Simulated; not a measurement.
Problem. All-electron atom: Ts in [Rn] 5f14 6d10 7s2 7p5 (a chosen configuration; the ground configuration is not known). Method: Dirac Kohn-Sham, exchange-only B88, spin-unpolarised, spherical densities, point nucleus; open shells fill j = l - 1/2 first; computed with a radial shooting solver on a logarithmic mesh with Libxc functionals. Some entries of the table are withheld. Estimate them.

orbital,occ.,eigenvalue (eV),<r> (bohr),<1/r> (bohr^-1)
1s1/2,2,-219149.2,0.008826,222.5
2s1/2,2,-45620.22,0.03630,60.62
2p1/2,2,-44174.29,0.02787,59.93
2p3/2,4,-29988.24,0.04239,30.31
3s1/2,2,-12343.43,(1),20.59
3p1/2,2,-11721.59,0.09002,20.31
3p3/2,4,-8258.074,0.1159,12.43
3d3/2,4,(2),0.09854,12.33
3d5/2,6,(3),0.1053,11.32
4s1/2,2,-3613.191,(4),8.581
4p1/2,2,-3322.159,0.2056,8.399
4p3/2,4,-2320.186,0.2523,5.743
4d3/2,4,-1916.785,0.2431,5.576
4d5/2,6,-1765.939,0.2550,5.215
4f5/2,6,-1238.486,0.2338,5.009
4f7/2,8,-1193.463,0.2393,4.875
5s1/2,2,-987.8004,0.4119,3.935
5p1/2,2,-858.3475,0.4182,3.794
5p3/2,4,-561.8149,0.5074,2.773
5d3/2,4,-388.0255,0.5310,2.576
5d5/2,6,-348.1636,0.5559,2.426
6s1/2,2,-205.1203,0.8185,1.783
6p1/2,2,-156.2804,0.8656,1.659
5f5/2,6,-140.1210,0.6205,2.090
5f7/2,8,-130.9935,0.6350,2.035
6p3/2,4,-86.9960,1.082,1.228
6d3/2,4,(5),1.313,0.9962
6d5/2,6,(6),1.401,0.9265
7s1/2,2,-23.1681,1.875,0.7057
7p1/2,2,-11.3013,2.224,0.5870
7p3/2,3,-3.7965,3.268,0.3875

Solution. 
(1) 3s1/2 <r> (bohr): 0.09744
(2) 3d3/2 eigenvalue (eV): -7437.462
(3) 3d5/2 eigenvalue (eV): -6890.275
(4) 4s1/2 <r> (bohr): 0.2096
(5) 6d3/2 eigenvalue (eV): -32.2486
(6) 6d5/2 eigenvalue (eV): -26.0500

Time and hardware: the run behind this took 0.34 s of wall time on one thread (processor not recorded).
